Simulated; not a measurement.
The numbers below are computed, except where a source is named.
Fr2+, 85 electrons, occupied as [Hg] 6p5 (the NIST ground configuration).

Code: a radial shooting solver on a logarithmic mesh with Libxc functionals. Model: scalar-relativistic Kohn-Sham, LDA (Slater exchange, VWN5 correlation), spin-polarised, spherical densities, finite nucleus; open shells are filled with parallel spins first (spin-orbit coupling, left out, can overturn this in heavy ions); Fermi nuclear charge, rms radius 5.6951 fm.

Energy parts (eV):
| part | energy |
|---|---|
| total | -659468.11 |
| kinetic | 758348.96 |
| electron-nucleus | -1654773.11 |
| Hartree | 248246.07 |
| exchange-correlation | -11290.03 |

Orbitals (lengths in bohr, moments of r in powers of bohr):
| orbital | occ. | eigenvalue (eV) | <r^4> | <r> |
|---|---|---|---|---|
| 1s up | 1 | -101248.5 | 2.630e-07 | 0.01481 |
| 1s down | 1 | -101248.4 | 2.630e-07 | 0.01481 |
| 2s up | 1 | -18539.26 | 0.00003698 | 0.06226 |
| 2s down | 1 | -18539.25 | 0.00003698 | 0.06226 |
| 2p up | 3 | -15688.74 | 0.00003197 | 0.05720 |
| 2p down | 3 | -15688.72 | 0.00003197 | 0.05720 |
| 3s up | 1 | -4585.314 | 0.001314 | 0.1606 |
| 3s down | 1 | -4585.295 | 0.001314 | 0.1606 |
| 3p up | 3 | -3781.558 | 0.001508 | 0.1636 |
| 3p down | 3 | -3781.537 | 0.001508 | 0.1636 |
| 3d up | 5 | -3020.440 | 0.001159 | 0.1484 |
| 3d down | 5 | -3020.421 | 0.001159 | 0.1484 |
| 4s up | 1 | -1120.824 | 0.02756 | 0.3505 |
| 4s down | 1 | -1120.794 | 0.02756 | 0.3505 |
| 4p up | 3 | -857.5463 | 0.03750 | 0.3754 |
| 4p down | 3 | -857.5143 | 0.03750 | 0.3754 |
| 4d up | 5 | -571.5632 | 0.04848 | 0.3916 |
| 4d down | 5 | -571.5283 | 0.04848 | 0.3916 |
| 4f up | 7 | -260.8919 | 0.06423 | 0.3972 |
| 4f down | 7 | -260.8549 | 0.06421 | 0.3972 |
| 5s up | 1 | -237.9869 | 0.5586 | 0.7494 |
| 5s down | 1 | -237.9084 | 0.5582 | 0.7494 |
| 5p up | 3 | -159.8747 | 0.9429 | 0.8471 |
| 5p down | 3 | -159.7861 | 0.9410 | 0.8469 |
| 5d up | 5 | -73.9573 | 2.325 | 1.033 |
| 5d down | 5 | -73.7983 | 2.305 | 1.032 |
| 5f up | 0 | -7.3419 | 201.5 | 2.718 |
| 5f down | 0 | -6.9377 | 240.6 | 2.815 |
| 6s up | 1 | -44.4164 | 16.29 | 1.733 |
| 6s down | 1 | -43.8673 | 16.25 | 1.730 |
| 6p up | 3 | -27.3294 | 39.41 | 2.143 |
| 6p down | 2 | -26.7360 | 40.09 | 2.148 |
| 7s up | 0 | -12.2955 | 435.9 | 3.973 |
| 7s down | 0 | -12.0937 | 453.2 | 4.012 |

The highest occupied level is 6p down at -26.736 eV. Spin moment in Bohr magnetons: 1. The spin density at the nucleus is -5.840 e/bohr^3 (1s -0.640, 2s 0.175, 3s 0.140, 4s -0.024, 5s -0.119, 6s -5.372). The electron density at the nucleus is 4.44e+06 e/bohr^3 (large components only).

The calculation behind this took 0.3 s on one thread (processor not recorded).
